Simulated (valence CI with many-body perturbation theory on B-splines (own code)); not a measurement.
## Fm18+: calculated level list

Method: relativistic CI+MBPT: four valence electrons over a frozen Dirac-Fock core [Xe] 4f14 5d10, radial functions for each j: 7 s, 7 p, 7 d, 7 f, 4 g, 2 h, with the one-electron correlation potential Σ1 (screened to all orders), the two-electron term Σ2, the three-electron term Σ3, Breit, model QED; selected single and double excitations, second order for the rest, scaled by the run's own slope (own B-spline code, finite nucleus).

No measured spectrum was set against this ion. As an estimate, terms of the open shell hold to a few per cent of their energy, and close levels can change places; configurations with another count of f electrons can be misplaced by thousands of cm⁻¹.

Levels 181 to 214 of 214, with energies above the lowest level, (5f5/2^2 6s^2) J=4. "Leading %" is the weight of the configuration and term that name the level; weights of strongly mixed levels are sums over their largest components and can fall short. In the jj column 3d3/2^4 stands for four electrons in 3d with j = 3/2.

```
No.  Configuration  Term   J  E (cm⁻¹)  Leading %      g                  Leading jj
181            5f⁴    ⁵I   8    449280         43  1.076      5f5/2^2 5f7/2^2 (67 %)
182            5f⁴    ³H   4    451130         22  0.953      5f5/2^2 5f7/2^2 (54 %)
183            5f⁴    ⁵F   2    452010         40  1.012      5f5/2^2 5f7/2^2 (80 %)
184            5f⁴    ⁵G   4    452600         35  0.991      5f5/2^2 5f7/2^2 (42 %)
185            5f⁴    ³G   3    453230         46  0.913      5f5/2^2 5f7/2^2 (89 %)
186          5f³6p    ³H   4    453520         14  1.009        5f5/2^3 6p1/2 (39 %)
187            5f⁴    ⁵F   5    454960         38  1.253      5f5/2^2 5f7/2^2 (54 %)
188            5f⁴    ⁵D   1    455260         73  1.478        5f5/2^3 5f7/2 (86 %)
189            5f⁴    ³I   5    455990         38  0.997      5f5/2^2 5f7/2^2 (66 %)
190            5f⁴    ³F   2    456250         29  1.207      5f5/2^2 5f7/2^2 (74 %)
191            5f⁴    ³P   1    456400         57  1.022      5f5/2^2 5f7/2^2 (86 %)
192            5f⁴    ³D   3    457470         26  1.242      5f5/2^2 5f7/2^2 (61 %)
193            5f⁴    ³H   6    457520         23  1.088        5f5/2^3 5f7/2 (36 %)
194            5f⁴    ⁵G   2    459160         19  0.807      5f5/2^2 5f7/2^2 (58 %)
195            5f⁴    ³F   4    460810         50  1.171      5f5/2^2 5f7/2^2 (78 %)
196            5f⁴    ³L   8    460880         65  1.012      5f5/2^2 5f7/2^2 (92 %)
197            5f⁴    ³M   9    461140         67  1.042      5f5/2^2 5f7/2^2 (98 %)
198            5f⁴    ³P   0    461770         89             5f5/2^2 5f7/2^2 (94 %)
199            5f⁴    ³H   5    461990         51  1.087      5f5/2^2 5f7/2^2 (68 %)
200          5f³6p    ⁵K   6    462850         26  1.053  5f5/2^2 5f7/2 6p1/2 (41 %)
201            5f⁴    ⁵D   2    463950         41  1.194      5f5/2^2 5f7/2^2 (52 %)
202            5f⁴    ³I   6    465050         41  1.058      5f5/2^2 5f7/2^2 (70 %)
203            5f⁴    ³F   2    466100         21  0.880        5f5/2^3 6p1/2 (38 %)
204          5f³6p    ⁵I   5    467410         27  0.983  5f5/2^2 5f7/2 6p1/2 (90 %)
205            5f⁴    ³F   3    467440         20  1.004      5f5/2^2 5f7/2^2 (44 %)
206          5f³6p    ³D   1    467490         36  0.828        5f5/2^3 6p1/2 (81 %)
207            5f⁴    ³I   7    468040         33  1.039      5f5/2^2 5f7/2^2 (50 %)
208            5f⁴    ³K   7    469820         53  1.040      5f5/2^2 5f7/2^2 (50 %)
209            5f⁴    ³H   4    470110         23  1.087      5f5/2^2 5f7/2^2 (65 %)
210            5f⁴    ³H   6    470930         51  1.103      5f5/2^2 5f7/2^2 (52 %)
211            5f⁴    ⁵D   3    471910         19  1.051      5f5/2^2 5f7/2^2 (37 %)
212            5f⁴    ⁵I   8    472320         32  1.070        5f5/2 5f7/2^3 (63 %)
213            5f⁴    ³M  10    473550         71  1.070      5f5/2^2 5f7/2^2 (81 %)
214            5f⁴    ³G   4    474330         21  1.021  5f5/2^2 5f7/2 6p1/2 (38 %)
```

Where two levels of one J and parity lie close, their mixing, g and order are uncertain.

Run time: the calculation behind this took 7.6 min on one thread of Intel Xeon at 2.3 GHz. The host was shared, so the time is rough.
